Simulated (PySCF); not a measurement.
# Ionisation energy of Cm⁵⁰⁺ by level of theory

Cm⁵⁰⁺ [Kr] 4d10 → Cm⁵¹⁺ [Kr] 4d9 [4d3/2^4 4d5/2^5, M_J = 5/2], as a difference of total energies. Calculation: PySCF 2.14, in an even-tempered Gaussian basis (16 s from 7.4 bohr⁻², ratio 2.8; 14 p from 9.6 bohr⁻², ratio 2.8; 9 d from 9.6 bohr⁻², ratio 2.8; 3 f from 42 bohr⁻², ratio 3); the two-component X2C-1e Hamiltonian. Correlated levels: [Ar] 3d10 frozen; the 90 highest virtual spinors dropped. "Screened" scales the spin-orbit matrix elements by Boettger's factors to mimic the two-electron term; Breit and QED terms are absent.

| method | ionisation energy (eV) |
| --- | --- |
| GHF (spin-free) | 3005.3 |
| GMP2 (spin-free) | 3005.7 |
| GHF (screened spin-orbit) | 2975.8 |
| GMP2 (screened spin-orbit) | 2976.2 |

Breit and QED terms and the two-electron picture change are absent.

The spin-free rows lack the spin-orbit shift.

For comparison: 2976 ± 4 eV (theoretical estimate listed by NIST; NIST Atomic Spectra Database, ionization energies).
